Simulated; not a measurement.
Gas-phase electronic energies from the program, PBE0-D4/def2-TZVP geometries. CCSD(T)/CBS is the MP2 limit (def2-TZVPP, def2-QZVPP) plus CCSD(T) − MP2 in def2-TZVPP, frozen cores. DFT in def2-TZVPP. For As outer-core shells are correlated without core-valence functions, which leaves a few kJ/mol of doubt a bond. Scalar relativity is left out up to krypton. One conformer a species, not always the lowest.

Consider the formal exchange of groups at a B–C bond: `BC(=C)[SiH2][SiH3]` + `C1O[AsH][SiH2]1` → `BC1O[AsH][SiH2]1` + `C=C[SiH2][SiH3]`.

Problem. Is it downhill or uphill in electronic energy at CCSD(T)/CBS, and by how much? (An estimate is asked.)

Solution. The calculation gave: Nearly level: ΔE = +0.2 kcal/mol.

Problem. What do these levels give: PBE0-D4, ωB97M-V, MP2/def2-TZVPP, CCSD/def2-TZVPP, CCSD(T)/def2-TZVPP, HF/CBS(def2)? (Best estimate.)

Solution. The program gave: PBE0-D4 -1.5, ωB97M-V -0.7, MP2/def2-TZVPP 0.4, CCSD/def2-TZVPP 0.9, CCSD(T)/def2-TZVPP 0.2, HF/CBS(def2) 5.3 kcal/mol.

Largest T1 diagnostic among the species: 0.014.

From PBE to PBE0 (25 % exact exchange), in def2-TZVPP and without D4, ΔE moves by +1.2 kcal/mol. In def2-TZVPP, CCSD(T) changes the Hartree–Fock value by −5.0 kcal/mol (the triples alone add −0.7 kcal/mol) and MP2 changes it by −4.8 kcal/mol.

Wall times of runs on species here (9 to 14 atoms): PBE0-D4/def2-TZVPP single point (4 runs), 2.2 to 5.5 s each; CCSD(T)/def2-TZVPP single point (4 runs), 47 s to 17 min each. They ran on 4 threads of Arm Neoverse V1 or Intel Xeon Platinum 8581C (where recorded). Some hosts were shared, and the program was a development build.
